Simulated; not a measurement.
Question: Method: scalar-relativistic Kohn-Sham, PBE, spin-polarised, spherical densities, finite nucleus; open shells are filled with parallel spins first (spin-orbit coupling, left out, can overturn this in heavy ions); Fermi nuclear charge, rms radius of each element as measured or else 0.836 A^(1/3) + 0.57 fm; computed with a radial shooting solver on a logarithmic mesh with Libxc functionals. Response by self-consistent Sternheimer equations with the Hartree and adiabatic LDA kernel, the relativistic mass of each level held fixed and spin-orbit coupling left out. For heavy and open-shell atoms this level of theory can miss by tens of per cent. Rank Ac3+, Cd+, Po, Sr2+, Si+, Tc2+ (NIST ground configurations) by static dipole polarisability, largest first.

Answer: Po 49.41, Cd+ 21.99, Si+ 18.90, Ac3+ 10.05, Tc2+ 9.262, Sr2+ 5.934 bohr^3.

Cost: 6 timed runs behind this took 0.36 to 3.3 s of wall time each (median 1.3 s), on one thread (processor not recorded).
